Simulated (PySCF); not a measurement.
Finite-field polarisability of Tl⁺ (thallium, charge +1)

[Xe] 4f14 5d10 6s2, closed-shell 1S. All numbers are calculated (PySCF 2.14, scalar relativity through the core potential, in aug-cc-pVTZ-PP with ECP60MDF). Frozen: 5s2 5p6 5d10. Energy changes in a uniform field (μhartree):

| axis | F (au) | HF | MP2 | CCSD | CCSD(T) |
| --- | --- | --- | --- | --- | --- |
| x | 0.0029 | -100.668 | -98.279 | -96.828 | -96.828 |
| x | 0.0058 | -402.763 | -393.210 | -387.407 | -387.407 |

Task: Derive α along x at CCSD(T) from the two fields.

Result: With ΔE = −αF²/2 − γF⁴/24, α = −(16 ΔE(F) − ΔE(2F))/(6F²) = 23.02 bohr³.

Task: And the mean polarisability at each level?

Result: HF 23.94, MP2 23.37, CCSD 23.02, CCSD(T) 23.02 bohr³.
